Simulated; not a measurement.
Reactions of C2H5ClF2Si, SMILES `CC[Si](F)(F)Cl`.

Program: an electronic-structure code. Geometries: PBE0-D4/def2-TZVP. ΔE: electronic, gas phase. CBS: MP2 limit from def2 TZ/QZ plus the TZ coupled-cluster correction, frozen cores. This one scheme is used for every species. DFT in def2-TZVPP. Elements past krypton have def2 core potentials. For Ge, I, Sn outer-core shells are correlated without core-valence functions, which leaves a few kJ/mol of doubt a bond. Scalar relativity is left out up to krypton. One conformer a species, not always the lowest. Close contacts that the SMILES don't draw, and that count in the energies: I···B 2.66 Å in `BB(C)I`.

| reaction | CCSD/CBS(def2) (kcal/mol) | ωB97M-V (kcal/mol) | B2PLYP (kcal/mol) | CCSD(T)/CBS(def2) (kcal/mol) |
| --- | --- | --- | --- | --- |
| `CC[Si](F)(F)Cl` + H₂S → `F[Si](F)(S)Cl` + `CC` | -10.9 | -10.9 | -11.6 | -11.1 |
| `CC[Si](F)(F)Cl` + `Sc1ccccc1` → `CCSc1ccccc1` + `F[SiH](F)Cl` | 11.7 | 12.4 | 11.6 | 11.0 |
| `CC[Si](F)(F)Cl` + `NCS[SiH3]` → `F[Si](F)([SiH3])Cl` + `CCSCN` | 24.3 | 24.8 | 23.9 | 23.9 |
| `CC[Si](F)(F)Cl` + `[Cl][GeH2][NH][SiH](Cl)Cl` → `F[Si](F)(Cl)[NH][GeH2][Cl]` + `CC[SiH](Cl)Cl` | -0.7 | -0.7 | -0.4 | -0.7 |
| `CC[Si](F)(F)Cl` + `N[SiH2][SiH3]` → `N[Si](F)(F)Cl` + `CC[SiH2][SiH3]` | -3.8 | -3.5 | -3.3 | -3.9 |
| `CC[Si](F)(F)Cl` + `CC(C)(C)N` → `CCNC(C)(C)C` + `F[SiH](F)Cl` | 20.6 | 20.8 | 20.7 | 20.2 |
| `CC[Si](F)(F)Cl` + `N=C[SiH3]` → `C/N=C\[SiH3]` + `C[Si](F)(F)Cl` | 2.4 | 1.8 | 1.3 | 2.0 |
| `CC[Si](F)(F)Cl` + `[OH][Sn][SH]` → `F[Si](F)(S)Cl` + `C[CH2][Sn][OH]` | 22.1 | 22.2 | 23.0 | 21.7 |
| `CC[Si](F)(F)Cl` + CH₃SH → `CS[Si](F)(F)Cl` + `CC` | -11.9 | -12.0 | -12.4 | -12.3 |
| `CC[Si](F)(F)Cl` + `BB(C)I` → `F[Si](F)(Cl)I` + `BB(C)CC` | 7.2 | 7.6 | 8.4 | 8.5 |

Largest T1 diagnostic: 0.017, for `[OH][Sn][SH]`.

Wall-clock times of runs on species here (3 to 22 atoms): PBE0-D4/def2-TZVPP single point (28 runs), 0.25 to 13 s each on 2 to 4 threads, plus one NVIDIA H100 GPU for 5 of the runs; PBE0-D4/def2-TZVP vibrational analysis (19 runs), 2.9 s to 5.1 min each on 2 to 4 threads, plus one NVIDIA H100 GPU for 2 of the runs. They ran on various AMD EPYC, Arm Neoverse and Intel Xeon processors (where recorded). Some hosts and some GPUs were shared, and the program was a development build.
